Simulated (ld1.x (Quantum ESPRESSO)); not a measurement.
# Logarithmic derivatives: hafnium, PAW

```
Element                 : Hf
Generator               : ld1.x (Quantum ESPRESSO) 7.5
Type                    : PAW
Functional              : PBEsol
Relativity              : fully relativistic
Frozen core             : [Xe] 4f14
Valence charge          : 4
Reference configuration : 5d2.5 6s1.5 6p0
Partial waves           : 6s (bound): rcut 2.15, rcutus 2.75 bohr; 6s channel at 1.6 Ry: rcut 2.15, rcutus 2.75 bohr; 6p (bound, empty): rcut 3.45, rcutus 4.25 bohr; 6p channel at 1.35 Ry: rcut 3.45, rcutus 4.25 bohr; 5d (bound): rcut 2.70, rcutus 2.90 bohr; 5d channel at 3.85 Ry: rcut 2.70, rcutus 2.90 bohr
Local potential         : all-electron potential smoothed inside 3.90 bohr (lloc = -1)
Core correction         : Bessel-smoothed model core, default radius (core density twice the valence density)
Augmentation charge     : PSQ, inside the norm-conserving radii
```

Open shells are filled in proportion to 2j + 1 (rel_dist='average').

The phase is arctan(r·u′/u) with u = r·R(r), unwrapped; energies in Ry, scanned from -2 to 5 Ry. A pole is an energy at which the radial function vanishes at the test radius. The pseudo phase is shifted by a multiple of π to meet the all-electron one at the reference energy, and phase errors are pseudo minus all-electron; the curves can meet again beyond the range given. Levels narrower than the energy grid can be missing from the lists of poles.

Task: For each channel, where are the poles, and over which energies does the pseudopotential scatter like the atom?

Result:

```json
{"channel": "s", "radius (bohr)": "4.62", "reference energy (Ry)": "-0.36", "poles, all-electron": "-0.11, 2.29", "poles, pseudo": "-0.11, 2.29", "unbroken range about the reference energy with phases within 0.05 rad": "below 3.8", "phase error 1 Ry above the reference energy (rad)": "+0.001"}
{"channel": "p1/2", "radius (bohr)": "4.62", "reference energy (Ry)": "-0.12", "poles, all-electron": "0.38, 2.91", "poles, pseudo": "0.37, 2.68, 4.57", "unbroken range about the reference energy with phases within 0.05 rad": "below 2.9", "phase error 1 Ry above the reference energy (rad)": "-0.001"}
{"channel": "p3/2", "radius (bohr)": "4.62", "reference energy (Ry)": "-0.09", "poles, all-electron": "0.51, 3.16", "poles, pseudo": "0.51, 2.84, 4.56", "unbroken range about the reference energy with phases within 0.05 rad": "below 2.9", "phase error 1 Ry above the reference energy (rad)": "-0.001"}
{"channel": "d3/2", "radius (bohr)": "4.62", "reference energy (Ry)": "-0.19", "poles, all-electron": "-0.12, 1.57, 4.49", "poles, pseudo": "-0.11, 1.67, 4.49", "unbroken range about the reference energy with phases within 0.05 rad": "below 0.3", "phase error 1 Ry above the reference energy (rad)": "+0.237"}
{"channel": "d5/2", "radius (bohr)": "4.62", "reference energy (Ry)": "-0.16", "poles, all-electron": "-0.07, 1.62, 4.56", "poles, pseudo": "-0.07, 1.63, 4.55", "unbroken range about the reference energy with phases within 0.05 rad": "below 0.5", "phase error 1 Ry above the reference energy (rad)": "+0.048"}
```

The ghost test of this file was not conclusive.

Phases in the s channel:

| E (Ry) | all-electron | pseudo |
| --- | --- | --- |
| -2.00 | 1.401 | 1.401 |
| -1.52 | 1.366 | 1.366 |
| -1.04 | 1.290 | 1.290 |
| -0.56 | 0.764 | 0.764 |
| -0.08 | -1.594 | -1.594 |
| 0.40 | -1.835 | -1.835 |
| 0.88 | -2.793 | -2.791 |
| 1.36 | -4.444 | -4.444 |
| 1.84 | -4.638 | -4.638 |
| 2.32 | -4.717 | -4.717 |
| 2.80 | -4.779 | -4.778 |
| 3.28 | -4.867 | -4.863 |
| 3.76 | -5.172 | -5.128 |
| 4.24 | -7.363 | -7.260 |
| 4.72 | -7.706 | -7.687 |

Timing: the run behind this took 3.3 s (wall time) on one thread (processor not recorded).
